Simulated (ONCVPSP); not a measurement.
Cutoff test, Bk, ONCV

| Quantity | Value |
| --- | --- |
| Element | berkelium (Bk) |
| Generator | ONCVPSP 4.0.1 |
| Type | optimised norm-conserving Vanderbilt (ONCV) |
| Functional | LDA (Perdew-Wang 92) |
| Relativity | scalar-relativistic |
| Frozen core | [Xe] 4f14 5d10 |
| Valence charge | 19 |
| Reference configuration | 5f8.5 6s2 6p6 6d0.5 7s2 |
| Partial waves | 6s+7s: rc 2.30 bohr, ncon 5, nbas 10, qcut 5.5 1/bohr, 2 projectors; 6p: rc 2.45 bohr, ncon 4, nbas 7, qcut 5.8 1/bohr, 2 projectors, debl 3.2 Ha; 6d: rc 4.00 bohr, ncon 4, nbas 9, qcut 3.2 1/bohr, 2 projectors, debl 0.7 Ha; 5f: rc 1.30 bohr, ncon 4, nbas 9, qcut 11.7 1/bohr, 2 projectors, debl 1.8 Ha |
| Local potential | polynomial inside 1.00 bohr (lpopt 5, dvloc0 6 Ha) |
| Core correction | polynomial model core, fcfact 0.6 |

For each optimised wave give the share of its norm inside rc, the residual kinetic energy above qcut (Ha) and the cutoffs (Ha) for errors of 10, 1, 0.1 and 0.01 mHa per electron.

| wave | norm inside rc | residual KE | 10 mHa | 1 mHa | 0.1 mHa | 0.01 mHa |
| --- | --- | --- | --- | --- | --- | --- |
| 6s | 0.976 | 1.4e-05 | 8.5 | 11.2 | 13.4 | 18.1 |
| 7s | 0.093 | 1.0e-05 | 6.3 | 10.4 | 13.0 | 15.2 |
| 6p | 0.908 | 2.6e-07 | 4.3 | 8.3 | 11.9 | 14.0 |
| p projector 2 | 0.148 | 1.5e-05 | 5.7 | 12.1 | 14.9 | 18.0 |
| 6d | 0.719 | 2.2e-05 | 3.0 | 3.8 | 4.8 | 7.9 |
| d projector 2 | 0.267 | 2.2e-04 | 3.5 | 4.6 | 6.1 | 20.0 |
| 5f | 0.656 | 3.4e-05 | 49.6 | 58.1 | 64.9 | 136.1 |
| f projector 2 | 0.124 | 3.0e-05 | 47.5 | 57.4 | 64.9 | 84.6 |

The occupied waves need 58 Ha and 65 Ha for 1 and 0.1 mHa. Note: ghosts flagged at negative energy: s at -212.2 eV, p at -3.7 eV; GHOST(+) flagged for d at 14.3 eV. A true bound ghost makes a file unfit for plane-wave use.

Cost: the ONCVPSP run behind this needed 9.4 s of wall time on one thread (processor not recorded).
